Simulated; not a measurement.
# Molecular dynamics of BF3H2

input.yaml

```yaml
crystal:
  periodic: [false, false, false]
  atoms:
    - { symbol: B, position_ang: [0.045678, -0.21409, 0.033767] }
    - { symbol: H, position_ang: [-0.027497, 0.287276, 1.282321] }
    - { symbol: F, position_ang: [1.239919, -0.030559, -0.511452] }
    - { symbol: F, position_ang: [-1.053478, 0.027301, -0.667033] }
    - { symbol: F, position_ang: [-0.036022, -1.685986, 0.690315] }
    - { symbol: H, position_ang: [-0.062699, -0.786541, 1.402482] }
basis:
  gaussian: { orbitals: def2-SVP }
hamiltonian:
  xc: b3lyp
md:
  timestep: 0.5
  n_steps: 200
  ensemble: nve
  temperature: 300.0
  initial_velocities: maxwell_boltzmann
  seed: 4998
```

Run as:

```bash
$ dft run input.yaml --threads 1 --pin off --max-ram 2048MiB --backend cpu --events-out ev --progress --plain --runs-dir out
```

It starts at the highest image of a converged band. Of that band: Neighbouring images differ by up to 1.5 eV, so the band resolves the path poorly. A vibrational analysis at the climbing image gives one clearly imaginary mode, 1230i cm⁻¹: a first-order saddle point.

Output, in part (one step line in 4, the closing report, with atoms numbered from 0):

```
md step     0: t =     0.00 fs  T =   300.0 K  F+E_penalty+E_count = -8854.91644368 eV  E_kin = 0.155112 eV  conserved = -8854.76133168 eV  (24 SCF iters)
md step     4: t =     2.00 fs  T =   247.2 K  F+E_penalty+E_count = -8854.88900280 eV  E_kin = 0.127833 eV  conserved = -8854.76117000 eV  (30 SCF iters)
md step     8: t =     4.00 fs  T =   151.8 K  F+E_penalty+E_count = -8854.83944107 eV  E_kin = 0.078475 eV  conserved = -8854.76096630 eV  (31 SCF iters)
md step    12: t =     6.00 fs  T =   102.1 K  F+E_penalty+E_count = -8854.81379233 eV  E_kin = 0.052809 eV  conserved = -8854.76098340 eV  (23 SCF iters)
md step    16: t =     8.00 fs  T =   100.2 K  F+E_penalty+E_count = -8854.81283747 eV  E_kin = 0.051814 eV  conserved = -8854.76102374 eV  (23 SCF iters)
md step    20: t =    10.00 fs  T =   126.9 K  F+E_penalty+E_count = -8854.82663549 eV  E_kin = 0.065602 eV  conserved = -8854.76103354 eV  (30 SCF iters)
md step    24: t =    12.00 fs  T =   172.4 K  F+E_penalty+E_count = -8854.85021306 eV  E_kin = 0.089117 eV  conserved = -8854.76109593 eV  (31 SCF iters)
md step    28: t =    14.00 fs  T =   207.7 K  F+E_penalty+E_count = -8854.86854455 eV  E_kin = 0.107384 eV  conserved = -8854.76116061 eV  (30 SCF iters)
md step    32: t =    16.00 fs  T =   203.5 K  F+E_penalty+E_count = -8854.86634154 eV  E_kin = 0.105207 eV  conserved = -8854.76113483 eV  (30 SCF iters)
md step    36: t =    18.00 fs  T =   173.4 K  F+E_penalty+E_count = -8854.85063122 eV  E_kin = 0.089637 eV  conserved = -8854.76099393 eV  (31 SCF iters)
md step    40: t =    20.00 fs  T =   187.0 K  F+E_penalty+E_count = -8854.85749931 eV  E_kin = 0.096673 eV  conserved = -8854.76082643 eV  (31 SCF iters)
md step    44: t =    22.00 fs  T =   337.3 K  F+E_penalty+E_count = -8854.93509867 eV  E_kin = 0.174418 eV  conserved = -8854.76068099 eV  (31 SCF iters)
md step    48: t =    24.00 fs  T =   705.4 K  F+E_penalty+E_count = -8855.12537128 eV  E_kin = 0.364721 eV  conserved = -8854.76065055 eV  (30 SCF iters)
md step    52: t =    26.00 fs  T =  1316.7 K  F+E_penalty+E_count = -8855.44152021 eV  E_kin = 0.680791 eV  conserved = -8854.76072875 eV  (30 SCF iters)
md step    56: t =    28.00 fs  T =  2136.7 K  F+E_penalty+E_count = -8855.86590062 eV  E_kin = 1.104783 eV  conserved = -8854.76111759 eV  (30 SCF iters)
md step    60: t =    30.00 fs  T =  3012.5 K  F+E_penalty+E_count = -8856.31929009 eV  E_kin = 1.557596 eV  conserved = -8854.76169414 eV  (28 SCF iters)
md step    64: t =    32.00 fs  T =  3690.7 K  F+E_penalty+E_count = -8856.67072667 eV  E_kin = 1.908252 eV  conserved = -8854.76247507 eV  (28 SCF iters)
md step    68: t =    34.00 fs  T =  3893.4 K  F+E_penalty+E_count = -8856.77540190 eV  E_kin = 2.013041 eV  conserved = -8854.76236102 eV  (29 SCF iters)
md step    72: t =    36.00 fs  T =  3723.4 K  F+E_penalty+E_count = -8856.68646438 eV  E_kin = 1.925161 eV  conserved = -8854.76130382 eV  (28 SCF iters)
md step    76: t =    38.00 fs  T =  3630.9 K  F+E_penalty+E_count = -8856.63836509 eV  E_kin = 1.877305 eV  conserved = -8854.76106013 eV  (27 SCF iters)
md step    80: t =    40.00 fs  T =  3681.9 K  F+E_penalty+E_count = -8856.66586979 eV  E_kin = 1.903700 eV  conserved = -8854.76217024 eV  (28 SCF iters)
md step    84: t =    42.00 fs  T =  3460.8 K  F+E_penalty+E_count = -8856.55143577 eV  E_kin = 1.789375 eV  conserved = -8854.76206072 eV  (27 SCF iters)
md step    88: t =    44.00 fs  T =  2943.7 K  F+E_penalty+E_count = -8856.28337940 eV  E_kin = 1.522010 eV  conserved = -8854.76136975 eV  (29 SCF iters)
md step    92: t =    46.00 fs  T =  2416.2 K  F+E_penalty+E_count = -8856.00999799 eV  E_kin = 1.249296 eV  conserved = -8854.76070219 eV  (28 SCF iters)
md step    96: t =    48.00 fs  T =  2156.6 K  F+E_penalty+E_count = -8855.87566242 eV  E_kin = 1.115067 eV  conserved = -8854.76059549 eV  (31 SCF iters)
md step   100: t =    50.00 fs  T =  2250.9 K  F+E_penalty+E_count = -8855.92451255 eV  E_kin = 1.163809 eV  conserved = -8854.76070377 eV  (31 SCF iters)
md step   104: t =    52.00 fs  T =  2634.2 K  F+E_penalty+E_count = -8856.12312682 eV  E_kin = 1.361969 eV  conserved = -8854.76115765 eV  (30 SCF iters)
md step   108: t =    54.00 fs  T =  3098.6 K  F+E_penalty+E_count = -8856.36364844 eV  E_kin = 1.602097 eV  conserved = -8854.76155133 eV  (27 SCF iters)
md step   112: t =    56.00 fs  T =  3453.8 K  F+E_penalty+E_count = -8856.54747736 eV  E_kin = 1.785758 eV  conserved = -8854.76171920 eV  (27 SCF iters)
md step   116: t =    58.00 fs  T =  3650.2 K  F+E_penalty+E_count = -8856.64869694 eV  E_kin = 1.887294 eV  conserved = -8854.76140298 eV  (27 SCF iters)
md step   120: t =    60.00 fs  T =  3806.0 K  F+E_penalty+E_count = -8856.72917449 eV  E_kin = 1.967838 eV  conserved = -8854.76133676 eV  (28 SCF iters)
md step   124: t =    62.00 fs  T =  3927.5 K  F+E_penalty+E_count = -8856.79248568 eV  E_kin = 2.030659 eV  conserved = -8854.76182684 eV  (24 SCF iters)
md step   128: t =    64.00 fs  T =  3824.7 K  F+E_penalty+E_count = -8856.73952626 eV  E_kin = 1.977538 eV  conserved = -8854.76198808 eV  (27 SCF iters)
md step   132: t =    66.00 fs  T =  3428.6 K  F+E_penalty+E_count = -8856.53437553 eV  E_kin = 1.772725 eV  conserved = -8854.76165037 eV  (27 SCF iters)
md step   136: t =    68.00 fs  T =  2884.4 K  F+E_penalty+E_count = -8856.25242452 eV  E_kin = 1.491333 eV  conserved = -8854.76109143 eV  (28 SCF iters)
md step   140: t =    70.00 fs  T =  2425.0 K  F+E_penalty+E_count = -8856.01460902 eV  E_kin = 1.253834 eV  conserved = -8854.76077477 eV  (28 SCF iters)
md step   144: t =    72.00 fs  T =  2227.1 K  F+E_penalty+E_count = -8855.91203472 eV  E_kin = 1.151502 eV  conserved = -8854.76053247 eV  (24 SCF iters)
md step   148: t =    74.00 fs  T =  2393.5 K  F+E_penalty+E_count = -8855.99826408 eV  E_kin = 1.237533 eV  conserved = -8854.76073072 eV  (30 SCF iters)
md step   152: t =    76.00 fs  T =  2840.5 K  F+E_penalty+E_count = -8856.22984752 eV  E_kin = 1.468650 eV  conserved = -8854.76119775 eV  (29 SCF iters)
md step   156: t =    78.00 fs  T =  3318.8 K  F+E_penalty+E_count = -8856.47809960 eV  E_kin = 1.715964 eV  conserved = -8854.76213524 eV  (28 SCF iters)
md step   160: t =    80.00 fs  T =  3478.8 K  F+E_penalty+E_count = -8856.56089176 eV  E_kin = 1.798658 eV  conserved = -8854.76223363 eV  (28 SCF iters)
md step   164: t =    82.00 fs  T =  3345.8 K  F+E_penalty+E_count = -8856.49096804 eV  E_kin = 1.729925 eV  conserved = -8854.76104300 eV  (27 SCF iters)
md step   168: t =    84.00 fs  T =  3425.3 K  F+E_penalty+E_count = -8856.53175193 eV  E_kin = 1.771007 eV  conserved = -8854.76074495 eV  (27 SCF iters)
md step   172: t =    86.00 fs  T =  3797.5 K  F+E_penalty+E_count = -8856.72572772 eV  E_kin = 1.963457 eV  conserved = -8854.76227039 eV  (27 SCF iters)
md step   176: t =    88.00 fs  T =  3876.7 K  F+E_penalty+E_count = -8856.76681115 eV  E_kin = 2.004397 eV  conserved = -8854.76241455 eV  (28 SCF iters)
md step   180: t =    90.00 fs  T =  3505.2 K  F+E_penalty+E_count = -8856.57408289 eV  E_kin = 1.812315 eV  conserved = -8854.76176818 eV  (23 SCF iters)
md step   184: t =    92.00 fs  T =  2929.3 K  F+E_penalty+E_count = -8856.27563143 eV  E_kin = 1.514561 eV  conserved = -8854.76107012 eV  (28 SCF iters)
md step   188: t =    94.00 fs  T =  2448.0 K  F+E_penalty+E_count = -8856.02644878 eV  E_kin = 1.265713 eV  conserved = -8854.76073551 eV  (31 SCF iters)
md step   192: t =    96.00 fs  T =  2245.7 K  F+E_penalty+E_count = -8855.92169653 eV  E_kin = 1.161107 eV  conserved = -8854.76058943 eV  (23 SCF iters)
md step   196: t =    98.00 fs  T =  2386.2 K  F+E_penalty+E_count = -8855.99449564 eV  E_kin = 1.233744 eV  conserved = -8854.76075208 eV  (25 SCF iters)
md step   200: t =   100.00 fs  T =  2787.3 K  F+E_penalty+E_count = -8856.20225602 eV  E_kin = 1.441129 eV  conserved = -8854.76112720 eV  (25 SCF iters)
Total energy: -8856.20252318 eV, -325.4594397772 hartree
Atom 0 at     0.068952    -0.739696    -0.463078 Å, force     0.473943     0.402078     5.021457 eV/Å
Atom 1 at    -0.531056     5.564317     5.648578 Å, force    -0.055172    -0.012368     0.086549 eV/Å
Atom 2 at     1.245570    -0.031286    -0.354653 Å, force    -1.883406    -1.719737    -1.257821 eV/Å
Atom 3 at    -1.062363    -0.027110    -0.517933 Å, force     0.976942    -0.929098    -1.154856 eV/Å
Atom 4 at    -0.015925    -1.953582     0.243829 Å, force     0.432524     2.246764    -2.608783 eV/Å
Atom 5 at    -0.126566     5.655913     5.014243 Å, force     0.055169     0.012361    -0.086546 eV/Å
Dipole moment:    -0.003873    -0.040101    -0.257293 e Å
```

The run went to its last step. The conserved energy stayed within 0.22 meV per atom of its start (net change 0.034 meV per atom), so the integration is sound. The kinetic energy rose, since the run started high on the potential surface and went downhill. It ends in pieces (BF3 + H2), so much of that is their flight and rotation, not heat. A run of 0.1 ps of so small a system gives no equilibrium averages. The orbitals stay closed-shell, which can raise the energy where a bond breaks towards radicals; this wasn't checked here.

Between its relaxed ends the band would form B1–F5, H2–H6 and break B1–H2, F5–H6. These pairs go: B1–F5 1.61 → 1.41 Å, H2–H6 1.08 → 0.76 Å, B1–H2 1.35 → 8.80 Å, F5–H6 1.15 → 8.98 Å. In the last frame they stand as after the step (other bonds may differ from the relaxed reactants and products). It ends as BF3 + H2. Pairs count as bonded within 1.25 times the sum of covalent radii (0.12 Å more for H–H).

Last frame:

```xyz
6
Properties=species:S:1:pos:R:3
B 0.069 -0.740 -0.463
H -0.531 5.564 5.649
F 1.246 -0.031 -0.355
F -1.062 -0.027 -0.518
F -0.016 -1.954 0.244
H -0.127 5.656 5.014
```

The run took 5.4 min on 1 thread of Arm Neoverse V1 (shared host), peak memory 0.1 GiB.
